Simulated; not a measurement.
NSi, charge +1, run as a closed-shell singlet (the triplet, which may lie lower, was not tried), geometry from GFN2-xTB of the parent state (a state made from the parent by changing its charge).

Here is a job for the program.
Input:
```yaml
crystal:
  periodic: [false, false, false]
  atoms:
    - {symbol: Si, position_ang: [-0.00000000, -0.00000000, -0.52212322]}
    - {symbol: N, position_ang: [0.00000000, 0.00000000, 1.04424644]}
basis:
  gaussian:
    orbitals: 6-31G*
hamiltonian:
  xc: r2scan
total_charge: 1
```

What total energy does R2SCAN/6-31G* run with an electronic-structure code give for this singlet?

-343.610525 Ha

How many basis functions does 6-31G* have for this input, with Cartesian d functions (six to a shell)?

34
